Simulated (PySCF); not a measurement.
# Telling isomers of C₅H₁₃NOSi₂ apart by NMR

- geometry from GFN2-xTB
- PBE0/pcSseg-1 with gauge-including orbitals
- run in PySCF 2.14.0 with density-fitted response routines
- one averaged value for each set of equivalent atoms, isolated molecule, no relativistic terms, single conformer

δ = σ(ref) − σ, references computed at the same level: TMS for 1H (σref 31.72) and 13C (σref 186.93). Where no couplings were computed, multiplicities follow the n + 1 count of equivalent neighbours, and m marks all less simple cases (inequivalent or close neighbours, rings, F or P nearby). Acid and N–H amide carbonyl carbons lie up to 10 ppm further downfield in solution (hydrogen bonding). Shifts are as computed. Against solution values, carbons near 30 ppm lie about +3 ppm off and those near 130 ppm about +5 ppm. Of 1309 compounds with measured shifts, 239 miss one by over three times the rms of a fit or turn the order of signals round; such compounds aren't used in these exercises. OH and NH positions are gas-phase values without hydrogen bonding to other molecules.

(1) Tabulate the signals of `C=NC1(OC[SiH3])C[SiH2]C1`, `C[SiH2]NC(=O)C/C=C\[SiH3]`, `C=C([SiH2]N)C(=O)CC[SiH3]` and their relative energies.

(2) What is the quickest way to tell C=NC1(OC[SiH3])C[SiH2]C1 from C=C([SiH2]N)C(=O)CC[SiH3]?

(3) What is the quickest way to tell C=NC1(OC[SiH3])C[SiH2]C1 from C[SiH2]NC(=O)C/C=C\[SiH3]?

(4) What is the quickest way to tell C[SiH2]NC(=O)C/C=C\[SiH3] from C=C([SiH2]N)C(=O)CC[SiH3]?

Results:

(1) 
```tsv
SMILES	carbon types	δC	δH	E rel. (kcal/mol)
C=NC1(OC[SiH3])C[SiH2]C1	1×C 4×CH2	150.4, 94.7, 52.0, 29.1	7.79 (d, 1H), 7.48 (d, 1H), 4.53 (m, 1H), 4.39 (m, 1H), 4.15 (t, 3H), 3.74 (q, 2H), 2.33 (m, 2H), 1.43 (m, 2H)	61.1
C[SiH2]NC(=O)C/C=C\[SiH3]	1×C 2×CH 1×CH2 1×CH3	177.9, 160.0, 124.2, 49.6, -4.2	7.18 (m, 1H), 5.95 (m, 1H), 4.92 (br s, 1H), 4.66 (q, 2H), 4.26 (d, 3H), 3.13 (d, 2H), 0.34 (t, 3H)	0.0
C=C([SiH2]N)C(=O)CC[SiH3]	2×C 3×CH2	217.5, 158.4, 146.2, 36.8, 5.4	6.97 (m, 1H), 6.82 (m, 1H), 5.07 (s, 2H), 4.19 (t, 3H), 2.91 (t, 2H), 0.82 (m, 2H), 0.04 (br s, 2H)	18.1
```

Energies are electronic energies at PBE0/pcSseg-1 on these geometries, without zero-point or thermal terms, each for the one conformer computed, which needn't be the lowest.

(2) Count the carbon signals: 4 against 5. The first has a fully substituted sp3 carbon bonded to N and O (C) at 94.7 ppm, the second a ketone carbonyl carbon (C) at 217.5 ppm. Their most deshielded carbons lie at 150.4 and 217.5 ppm. In the proton spectra the most deshielded non-exchanging signals are 7.79 (d, 1H) and 6.97 (m, 1H).

(3) Count the carbon signals: 4 against 5. The first has a C=N carbon (CH2) at 150.4 ppm, the second an amide carbonyl carbon (C) at 177.9 ppm. In the proton spectra the most deshielded non-exchanging signals are 7.79 (d, 1H) and 7.18 (m, 1H).

(4) Both give the same number of carbon signals, but DEPT or the intensities differ. The first has an alkene CH at 160.0 ppm, the second a β carbon of a C=C–C=O unit (CH2) at 146.2 ppm. Their most deshielded carbons lie at 177.9 and 217.5 ppm.

Timing: 3 timed runs behind this (PBE0/pcSseg-1 NMR shielding; inputs of 22 atoms) took 59 s to 2 min of wall time each, on one thread of Arm Neoverse N1 or Arm Neoverse V1. The hosts were shared with other jobs, which can slow a run.
